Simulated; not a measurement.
Pa1.5+, configuration [Hg] 5f(up 1, down 1) 7s2 6p(up 3, down 2.5) (fractional occupations, a model configuration). All-electron calculation, scalar-relativistic Kohn-Sham, r2SCAN, spin-polarised, spherical densities, finite nucleus; meta-GGA in the generalised Kohn-Sham scheme; Fermi nuclear charge, rms radius 5.6995 fm. Program: a radial shooting solver on a logarithmic mesh with Libxc functionals.

X-ray form factor f0, the Fourier transform of the density (f0(0) = 89.5):

sin(theta)/lambda (1/angstrom),f0 (electrons)
0.05,88.105
0.1,84.636
0.15,80.371
0.2,76.042
0.25,71.858
0.3,67.887
0.4,60.785
0.5,54.798
0.6,49.661
0.8,41.276
1,34.884
1.25,28.713
1.5,23.826
2,17.313

Time and hardware: the run behind this needed 0.56 s (wall time) on one thread (processor not recorded).
